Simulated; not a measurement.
Results of a calculation; reference values are marked as such.
Q: Valence configurations of neutral tennessine (all share [Rn]). Code: a radial shooting solver on a logarithmic mesh with Libxc functionals. Model: Dirac Kohn-Sham, PBE, spin-unpolarised, spherical densities, point nucleus; open shells fill j = l - 1/2 first. Order these by energy: 5f14 6d10 7s1 7p6; 5f14 6d10 7s2 7p5; 5f13 6d10 7s2 7p6; 5f14 6d9 7s2 7p6; 5f14 6d9.5 7s2 7p5.5; 5f13.5 6d10 7s2 7p5.5.

A: From the lowest, in eV above it: 5f14 6d10 7s2 7p5 0.000; 5f14 6d9.5 7s2 7p5.5 11.627; 5f14 6d10 7s1 7p6 20.088; 5f14 6d9 7s2 7p6 23.917; 5f13.5 6d10 7s2 7p5.5 65.323; 5f13 6d10 7s2 7p6 133.58. A standard periodic table (an extrapolation for this element) lists [Rn] 5f14 6d10 7s2 7p5 as the ground configuration; this level of theory agrees among the configurations tried. The energies are those of spherical spin-averaged densities, not of single terms.

Cost: 6 timed runs behind this took 0.25 to 0.33 s of wall time each (median 0.27 s), on one thread (processor not recorded).
